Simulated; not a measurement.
The numbers below are computed, except where a source is named.
Ac2+, configuration [Rn] 7s1. Code: a radial shooting solver on a logarithmic mesh with Libxc functionals. Model: Dirac Kohn-Sham, BLYP, spin-unpolarised, spherical densities, point nucleus.

Normalised radial functions P(r) = r R(r) (large component), r in bohr:

```
   r/bohr * 5d3/2, o 6s1/2 (the largest magnitude, 1.18, reaches the edge; | marks zero, & curves that meet)
 0.001453                             * o
 0.002002                             * o
 0.002735                             * o
 0.003736                             *  o
 0.005145                             *  o
 0.007029                             *  o
 0.009679                             * o
  0.01322                             *o
  0.01807                            o|*
  0.02488                          o  | *
  0.03399                         o   |   *
   0.0468                         o   |     *
  0.06394                            o|        *
  0.08735                             |   o     *
   0.1203                             |     o *
   0.1643                            *|o
   0.2263                 *    o      |
   0.3092               *      o      |
   0.4224                          *  |   o
   0.5817                             |           o   *
   0.7947                             |  o                       *
    1.094              o              |                      *
    1.495       o                     |           *
    2.043              o              |   *
    2.813                       o     |*
    3.843                            o*
    5.292                             &
     7.23                             &
    9.877                             &
```

5d3/2: eigenvalue -97.158 eV, 2 radial nodes at r = 0.160, 0.445 bohr, <r> = 0.945 bohr, 90 % of the charge inside 1.38 bohr. 6s1/2: eigenvalue -54.088 eV, 5 radial nodes at r = 0.0163, 0.0667, 0.171, 0.380, 0.836 bohr, <r> = 1.60 bohr, 90 % of the charge inside 2.27 bohr.

The calculation behind this took 0.23 s of wall time on one thread (processor not recorded).
